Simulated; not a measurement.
Question: Coulomb parameter of the 4f shell of the thulium ion Tm3+ in the model configuration [Xe] 4f11 6p1, as a second difference U = [E(n + 1) + E(n - 1) - 2 E(n)] / (1)^2 with all orbitals relaxed. "Bare": the charge of the atom changes with n. "Screened": the 6p shell takes up the change at fixed total charge, which measures U(4f,4f) + U(6p,6p) - 2 U(4f,6p). Method: Dirac Kohn-Sham, PBE, spin-unpolarised, spherical densities, finite nucleus; open shells are shared between the two j in proportion to 2j + 1; Fermi nuclear charge, rms radius 5.2256 fm; computed with a radial shooting solver on a logarithmic mesh with Libxc functionals. Estimate both.

Answer: U(bare) = 21.065 eV, U(screened by 6p) = 10.199 eV.

Run times: 5 timed runs behind this needed 0.14 to 0.16 s of wall time each (median 0.15 s), on one thread (processor not recorded).
